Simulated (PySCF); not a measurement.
Someone meant to run BLYP/def2-SVP, TDA (PySCF) on BeBrCl, singlet, at a GFN2-xTB geometry (such geometries of metal compounds can be far from the true shape).

The PySCF input:
```python
from pyscf import gto, scf, dft, tdscf

mol = gto.Mole()
mol.atom = '''
    Be   -0.00000000   -0.00000000   -0.68251930
    Cl   -0.00000000   -0.00000000   -2.43903866
    Br    0.00000000    0.00000000    1.26267813
'''
mol.basis = 'sto-3g'
mol.verbose = 3
mol.build()

mf = dft.RKS(mol)
mf.xc = 'blyp'
mf.kernel()
td = mf.TDA()
td.nstates = 5
td.kernel()
td.analyze()
```

What the program printed (banner, timings and long lists left out):

```
converged SCF energy = -3015.73336903029
Excitation energies (eV)
[6.68073996 6.8291504  6.82915553 8.16396226 8.20368841]

** Singlet excitation energies and oscillator strengths **
Excited State   1:      6.68074 eV    185.58 nm  f=0.0000
Excited State   2:      6.82915 eV    181.55 nm  f=0.0000
Excited State   3:      6.82916 eV    181.55 nm  f=0.0000
Excited State   4:      8.16396 eV    151.87 nm  f=0.0000
Excited State   5:      8.20369 eV    151.13 nm  f=0.0000
```

Diagnose this run.

A minimal basis was used for excited states. The run ends without an error and gives excitation energies of 6.68, 6.83, 6.83, 8.16, 8.20 eV, where the correct input gives 6.57, 6.61, 6.61, 6.67, 6.67 eV. Mend: def2-SVP.
```diff
 '''
-mol.basis = 'sto-3g'
+mol.basis = 'def2-svp'
 mol.build()
```
